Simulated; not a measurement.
The numbers below are computed, except where a source is named.
The chlorine ion Cl3+, configuration [Ne] 3s2 3p(1/2: 1, 3/2: 1). Code: a radial shooting solver on a logarithmic mesh with Libxc functionals. Model: Dirac Kohn-Sham, BLYP, spin-unpolarised, spherical densities, finite nucleus; Fermi nuclear charge, rms radius 3.3654 fm.

Unscreened Slater integrals over Kohn-Sham orbitals (cm^-1). Large and small components are both included.

integral,value
"F0(3p3/2,3p3/2)",130100
"F2(3p3/2,3p3/2)",66205
"F0(3p3/2,3p1/2)",130330
"G2(3p3/2,3p1/2)",66306
"F0(3p3/2,3s1/2)",135460
"G1(3p3/2,3s1/2)",90512
"F0(3p3/2,2p3/2)",176170
"F2(3p3/2,2p3/2)",32902
"G0(3p3/2,2p3/2)",13470
"G2(3p3/2,2p3/2)",13595
"F0(3p1/2,3p1/2)",130570
"F0(3p1/2,3s1/2)",135730
"G1(3p1/2,3s1/2)",90733
"F0(3p1/2,2p3/2)",176740
"G2(3p1/2,2p3/2)",13592
"F0(3s1/2,3s1/2)",141610
"F0(3s1/2,2p3/2)",187570
"G1(3s1/2,2p3/2)",15168
"F0(2p3/2,2p3/2)",495230
"F2(2p3/2,2p3/2)",229850

Timing: the run behind this took 0.1 s of wall time on one thread (processor not recorded).
